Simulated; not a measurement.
All-electron atom: Rg in [Rn] 5f14 6d10 7s1 (a chosen configuration; the ground configuration is not known).

All-electron calculation, scalar-relativistic Kohn-Sham, SCAN, spin-polarised, spherical densities, finite nucleus; open shells are filled with parallel spins first (spin-orbit coupling, left out, can overturn this in heavy ions); meta-GGA in the generalised Kohn-Sham scheme; Fermi nuclear charge, rms radius 6.05 fm (estimated from 0.836 A^(1/3) + 0.57 fm). Program: a radial shooting solver on a logarithmic mesh with Libxc functionals.

Energy parts (hartree):
part                        energy
total                  -45788.0392
kinetic                 60120.9088
electron-nucleus      -121611.4851
Hartree                 16374.4422
exchange-correlation     -671.9051

Orbitals (lengths in bohr, moments of r in powers of bohr):
| orbital | occ. | eigenvalue (hartree) | <r> | <r^4> |
|---|---|---|---|---|
| 1s up | 1 | -6896.363 | 0.009980 | 6.598e-08 |
| 1s down | 1 | -6896.362 | 0.009980 | 6.598e-08 |
| 2s up | 1 | -1399.060 | 0.04188 | 8.070e-06 |
| 2s down | 1 | -1399.059 | 0.04188 | 8.070e-06 |
| 2p up | 3 | -1057.915 | 0.04204 | 9.645e-06 |
| 2p down | 3 | -1057.914 | 0.04204 | 9.645e-06 |
| 3s up | 1 | -374.4548 | 0.1093 | 0.0002868 |
| 3s down | 1 | -374.4547 | 0.1093 | 0.0002868 |
| 3p up | 3 | -283.1251 | 0.1186 | 0.0004211 |
| 3p down | 3 | -283.1250 | 0.1186 | 0.0004211 |
| 3d up | 5 | -226.4061 | 0.1095 | 0.0003402 |
| 3d down | 5 | -226.4059 | 0.1095 | 0.0003402 |
| 4s up | 1 | -106.5051 | 0.2332 | 0.005366 |
| 4s down | 1 | -106.5050 | 0.2332 | 0.005366 |
| 4p up | 3 | -76.90571 | 0.2609 | 0.008626 |
| 4p down | 3 | -76.90550 | 0.2609 | 0.008626 |
| 4d up | 5 | -55.22397 | 0.2696 | 0.01054 |
| 4d down | 5 | -55.22357 | 0.2696 | 0.01054 |
| 4f up | 7 | -34.98550 | 0.2565 | 0.009685 |
| 4f down | 7 | -34.98499 | 0.2565 | 0.009685 |
| 5s down | 1 | -27.17221 | 0.4623 | 0.07889 |
| 5s up | 1 | -27.17056 | 0.4623 | 0.07888 |
| 5p down | 3 | -17.40557 | 0.5326 | 0.1419 |
| 5p up | 3 | -17.40390 | 0.5326 | 0.1419 |
| 5d down | 5 | -9.53346 | 0.6014 | 0.2455 |
| 5d up | 5 | -9.53295 | 0.6014 | 0.2453 |
| 6s down | 1 | -4.59968 | 0.9559 | 1.460 |
| 6s up | 1 | -4.59038 | 0.9544 | 1.448 |
| 5f up | 7 | -2.33348 | 0.7293 | 0.6539 |
| 5f down | 7 | -2.33215 | 0.7294 | 0.6552 |
| 6p down | 3 | -2.07227 | 1.203 | 3.876 |
| 6p up | 3 | -2.05821 | 1.203 | 3.862 |
| 7s up | 1 | -0.32196 | 2.589 | 91.55 |
| 6d up | 5 | -0.24313 | 1.870 | 33.09 |
| 6d down | 5 | -0.23831 | 1.837 | 30.37 |

The highest occupied level is 6d down at -6.485 eV. The electron density at the nucleus is 3.695e+07 e/bohr^3 (large components only). The density falls to 0.001 e/bohr^3 at r = 4.34 bohr. Spin moment in Bohr magnetons: 1.

Empty levels of this run are not shown, since the potential may be unsettled where no density lies.

The run behind this needed 0.28 s (wall time) on one thread (processor not recorded).
